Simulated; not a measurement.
Reactions of C4H3N3OSi, SMILES `CO[Si](C#N)(C#N)C#N`.

Gas-phase electronic energies from the program, PBE0-D4/def2-TZVP geometries. CCSD(T)/CBS is the MP2 limit (def2-TZVPP, def2-QZVPP) plus CCSD(T) − MP2 in def2-TZVPP, frozen cores. This one scheme is used for every species, atoms too. Functionals use def2-TZVPP. Open shells (•) are unrestricted, without spin–orbit coupling. Spin–orbit coupling would lower the free atoms: a little for C, O, Si. Each species was taken in one conformer, which may not be the lowest.

```
                                                             reaction  r2SCAN-D4 (kJ/mol)  CCSD(T)/CBS(def2) (kJ/mol)
                   `CO[Si](C#N)(C#N)C#N` → `N#C[SiH](C#N)C#N` + `C=O`                 224                         218
       `CO[Si](C#N)(C#N)C#N` + `C#N` → `N#C[Si](C#N)(C#N)C#N` + CH₃OH                 107                         107
`CO[Si](C#N)(C#N)C#N` + `NB(S)Cl` → `N#C[Si](Cl)(C#N)C#N` + `COB(N)S`                  -1                           1
          `CO[Si](C#N)(C#N)C#N` + HCl → `N#C[Si](Cl)(C#N)C#N` + CH₃OH                  26                          29
     `CO[Si](C#N)(C#N)C#N` + `COBS` → `N#C[SiH](C#N)C#N` + `COB(S)OC`                 -12                         -11
                `CO[Si](C#N)(C#N)C#N` → 4 C• + 3 H• + 3 N• + O• + Si•                5676                        5690
              `CO[Si](C#N)(C#N)C#N` + H₂ → `N#C[SiH](C#N)C#N` + CH₃OH                  97                          93
```

Largest T1 diagnostic: 0.015, for `C=O`.

Wall times of runs on species here (2 to 13 atoms): PBE0-D4/def2-TZVPP single point (13 runs), 0.05 to 6.5 s each on 2 to 4 threads, plus one NVIDIA H100 GPU for 3 of the runs; PBE0-D4/def2-TZVP vibrational analysis (12 runs), 0.15 s to 3 min each on 2 to 4 threads, plus one NVIDIA H100 GPU for 2 of the runs. They ran on AMD EPYC 7R13 or Arm Neoverse V1 (where recorded). Some hosts and some GPUs were shared, and the program was a development build.
